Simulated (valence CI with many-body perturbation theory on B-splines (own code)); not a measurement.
Rn LXIII: E2, M1 decay

Method: relativistic CI+MBPT: six valence electrons over a frozen Dirac-Fock core [Ar], a basis of 7 s, 7 p, 8 d, 6 f, 4 g, 1 h functions for each j, with the one-electron correlation potential Σ1 (screened to all orders), the two-electron term Σ2, the three-electron term Σ3, Breit, model QED; selected single and double excitations, second order for the rest, scaled by the run's own slope (own B-spline code, finite nucleus).

No measured spectrum was set against this ion. As an estimate, large intervals hold to a few tenths of a per cent, small ones and those within an open d or f shell to about a per cent. Core correlation moves these levels by up to 20000 cm⁻¹, and in measured spectra 5 to 20 % of such shifts remained as error; rates that hang on mixing are uncertain with them. Among the levels kept, up to 1100 cm⁻¹ of a level comes from second order outside the variational space, and about a tenth of that is noise between levels of different J, which matters for small intervals. The list stops below the first excitations out of the core. Only levels of the ground parity were solved; by the run's estimate the other parity begins above the list, which can be wrong where configurations are misplaced.

Lines 51 to 68 of 68 in falling wavelength, among levels below 316.15 eV, chosen from the decays that carry over 1 % of a level's rate. Wavelengths and rates use the calculated energies. Electric multipoles are in the length gauge with retardation, E1 and E2 with the static RPA response of the core. M1 uses the relativistic operator with retardation. Weak lines are less certain than strong ones. Lines between different terms over intervals too small for the method are left out, as are lines whose strength nearly cancels. The highest levels of a list are the least certain. Branching is blank where the lifetime is uncertain.

Levels are named by their leading jj configuration (3d3/2^4 stands for four electrons in 3d with j = 3/2), which in mixed levels can hold well under half, so a name can repeat and another be missing. Letters in brackets count levels of one name in rising energy.

| λ vac (Å) | Upper | Lower | Type | A (s⁻¹) | Branch % |
| --- | --- | --- | --- | --- | --- |
| 83.27 | (3d3/2^2 3d5/2^4) J=2 [b] | (3d3/2^3 3d5/2^3) J=2 [a] | M1 | 1.35e+07 | 49.4 |
| 82.07 | (3d3/2^2 3d5/2^4) J=3 [a] | (3d3/2^3 3d5/2^3) J=4 [a] | M1 | 1.64e+07 | 34.1 |
| 81.84 | (3d3/2^2 3d5/2^4) J=3 [a] | (3d3/2^3 3d5/2^3) J=3 [a] | M1 | 2.00e+07 | 41.7 |
| 81.54 | (3d3/2^2 3d5/2^4) J=5 | (3d3/2^3 3d5/2^3) J=4 [a] | M1 | 1.78e+06 | 5.9 |
| 79.53 | (3d3/2^2 3d5/2^4) J=4 [b] | (3d3/2^3 3d5/2^3) J=5 | M1 | 1.60e+07 | 68.0 |
| 79.45 | (3d3/2^3 3d5/2^3) J=3 [b] | (3d3/2^4 3d5/2^2) J=4 | M1 | 7.36e+06 | 71.9 |
| 79.29 | (3d3/2^3 3d5/2^3) J=0 | (3d3/2^4 3d5/2^2) J=2 | E2 | 3.56e+04 |  |
| 78.80 | (3d3/2^2 3d5/2^4) J=1 | (3d3/2^3 3d5/2^3) J=1 [a] | M1 | 1.46e+07 | 35.8 |
| 76.90 | (3d3/2^2 3d5/2^4) J=3 [b] | (3d3/2^3 3d5/2^3) J=4 [a] | M1 | 2.56e+06 | 7.7 |
| 76.76 | (3d3/2^2 3d5/2^4) J=2 [b] | (3d3/2^3 3d5/2^3) J=1 [a] | M1 | 6.20e+05 | 2.3 |
| 75.19 | (3d3/2^3 3d5/2^3) J=1 [b] | (3d3/2^4 3d5/2^2) J=2 | M1 | 9.91e+05 | 7.2 |
| 74.96 | (3d3/2^2 3d5/2^4) J=4 [b] | (3d3/2^3 3d5/2^3) J=3 [a] | M1 | 1.99e+06 | 8.4 |
| 74.95 | (3d3/2^3 3d5/2^3) J=2 [b] | (3d3/2^4 3d5/2^2) J=2 | M1 | 2.27e+06 | 94.9 |
| 74.80 | (3d3/2^3 3d5/2^3) J=3 [c] | (3d3/2^4 3d5/2^2) J=2 | M1 | 3.98e+06 | 56.5 |
| 73.88 | (3d3/2^2 3d5/2^4) J=2 [b] | (3d3/2^3 3d5/2^3) J=3 [a] | M1 | 3.64e+06 | 13.4 |
| 71.56 | (3d3/2^3 3d5/2^3) J=4 [b] | (3d3/2^4 3d5/2^2) J=4 | M1 | 2.74e+05 | 81.2 |
| 71.56 | (3d3/2^3 3d5/2^3) J=4 [b] | (3d3/2^4 3d5/2^2) J=4 | E2 | 8.10e+03 | 2.4 |
| 70.51 | (3d3/2^3 3d5/2^3) J=3 [c] | (3d3/2^4 3d5/2^2) J=4 | M1 | 3.04e+06 | 43.1 |

Time and hardware: the run behind this took 4.5 min on one thread of Intel Xeon at 2.3 GHz. The host was shared with other jobs.
